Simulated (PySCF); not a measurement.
One of the candidates below gave these computed data.

All candidates are C7H5NS.

| technique | computed result |
| --- | --- |
| NMR, other nuclei | isotropic shieldings of nuclei other than C and H, by class: -82 (1 N), 154 (1 S) ppm [GIAO PBE0/pcSseg-1] |
| 1H NMR | chemical shifts (computed TMS as zero) by class: 8.92 (1 H), 8.40 (1 H), 8.27 (1 H), 7.76 (1 H), 7.75 (1 H) ppm [GIAO PBE0/pcSseg-1] |
| 13C NMR | chemical shifts (computed TMS as zero) by class: 163.0 (1 C), 157.6 (1 C), 139.3 (1 C), 131.7 (1 C), 129.8 (1 C), 129.4 (1 C), 125.6 (1 C) ppm [GIAO PBE0/pcSseg-1] |
| UV, first state | lowest singlet excitation: 4.60 eV (270 nm, f = 0.077) [TDDFT PBE0/def2-SVPD] |
| Rotational structure | rotational constants A, B, C: 3.322, 1.320, 0.945 GHz [GFN2-xTB] |
| Dipole | 2.73 D [PBE0/def2-SVPD] |

Gas-phase values; electronic properties from PySCF, density fitting. Levels stand in brackets. Geometry: GFN2-xTB; no solvent, vibrations or thermal averaging. Each NMR value is the plain mean over a class of atoms that symmetry, rotation or inversion makes alike.

Question: Which candidate is it?
A. `N#C/C=C/c1cccs1`
B. `c1ccc2sncc2c1`
C. `c1cc2ccsc2cn1`
D. `S=C=Cc1ccncc1`
E. `N#Cc1cccc(S)c1`

Answer: B. It is `c1ccc2sncc2c1`. Numbering: `[cH:1]1[cH:2][cH:3][c:4]2[s:5][n:6][cH:7][c:8]2[cH:9]1`. Its formula, C7H5NS, gives 6 degrees of unsaturation: 2 rings and 4 π bonds in the structure found (Kekulé form). 7 carbons fall into 7 classes; from least to most shielded: ring-fusion aromatic carbon [C4] (163.0 ppm), aromatic CH next to a ring nitrogen [C7] (157.6 ppm), ring-fusion aromatic carbon [C8] (139.3 ppm), aromatic CH carbon [C2] (131.7 ppm), aromatic CH carbon [C1] (129.8 ppm), aromatic CH carbon [C9] (129.4 ppm), aromatic CH carbon [C3] (125.6 ppm). Hydrogen classes from least to most shielded: 1 H on an aromatic CH next to a ring nitrogen, C7 (8.92 ppm), 1 H on an aromatic CH carbon, C9 (8.40 ppm), 1 H on an aromatic CH carbon, C3 (8.27 ppm), 1 H on an aromatic CH carbon, C2 (7.76 ppm), 1 H on an aromatic CH carbon, C1 (7.75 ppm). The other shieldings belong to: -82 ppm, pyridine-type nitrogen [N6]; 154 ppm, ring sulfur [S5]. S1 is mainly HOMO→LUMO (weight 0.88); the largest Löwdin shares of the orbital it empties are 0.32 on the ring sulfur, 0.12 on each of 2 atoms of one kind (aromatic CH carbon) and 0.11 on the aromatic CH next to a ring nitrogen, of the orbital it fills 0.20 on the pyridine-type nitrogen, 0.14 on an aromatic CH carbon, 0.12 on an aromatic CH carbon and 0.12 on the aromatic CH next to a ring nitrogen. The optimised geometry has point group Cs and is an asymmetric top.

The others, at the same levels:
- `S=C=Cc1ccncc1` fails: it has 5 carbon classes against 7; its computed 13C shifts are 280.3 (1 C), 156.3 (2 C), 143.8 (1 C), 125.3 (2 C), 76.3 (1 C) ppm, 1H shifts are 8.85 (2 H), 7.12 (2 H), 6.20 (1 H) ppm and lowest singlet excitation is 2.26 eV (548 nm, f = 0.000) (against 4.60 eV).
- `N#Cc1cccc(S)c1` fails: its computed 13C shifts are 145.2 (1 C), 136.7 (1 C), 134.9 (1 C), 134.6 (1 C), 133.6 (1 C), 124.0 (1 C), 118.6 (1 C) ppm, 1H shifts are 7.60 (1 H), 7.57 (1 H), 7.56 (1 H), 7.52 (1 H), 3.85 (1 H) ppm and rotational constant A is 2.785 GHz (against 3.322 GHz).
- `c1cc2ccsc2cn1` fails: its computed 13C shifts are 149.8 (1 C), 149.2 (1 C), 149.1 (1 C), 143.7 (1 C), 140.0 (1 C), 127.9 (1 C), 122.7 (1 C) ppm and 1H shifts are 9.43 (1 H), 8.95 (1 H), 7.92 (1 H), 7.58 (1 H), 7.54 (1 H) ppm.
- `N#C/C=C/c1cccs1` fails: its computed 13C shifts are 149.5 (1 C), 148.9 (1 C), 140.1 (1 C), 133.8 (1 C), 129.3 (1 C), 123.5 (1 C), 98.4 (1 C) ppm, 1H shifts are 7.80 (1 H), 7.46 (1 H), 7.33 (1 H), 7.32 (1 H), 5.90 (1 H) ppm and lowest singlet excitation is 4.18 eV (297 nm, f = 0.623) (against 4.60 eV).

Each candidate is one conformer, not necessarily the lowest. The conformers computed, where there is a choice (atom-mapped SMILES and torsion angles):
- `[S:1]=[C:2]=[CH:3][c:4]1[cH:5][cH:6][n:7][cH:8][cH:9]1`: C2–C3–C4–C5 0°
- `[N:1]#[C:2][c:3]1[cH:4][cH:5][cH:6][c:7]([SH:8])[cH:9]1`: H–S8–C7–C6 180°
- `[N:1]#[C:2]/[CH:3]=[CH:4]/[c:5]1[cH:6][cH:7][cH:8][s:9]1`: C3–C4–C5–C6 0°

Wall times with 14 atoms in the input: PBE0/pcSseg-1 NMR shielding (5 runs), 26 to 56 s each; TDDFT PBE0/def2-SVPD (3 runs), 43 to 57 s each. They ran on one thread of Arm Neoverse V2 or Intel Xeon at 2.7 GHz (where recorded). This isn't a like-for-like benchmark. Some hosts were shared with other jobs.
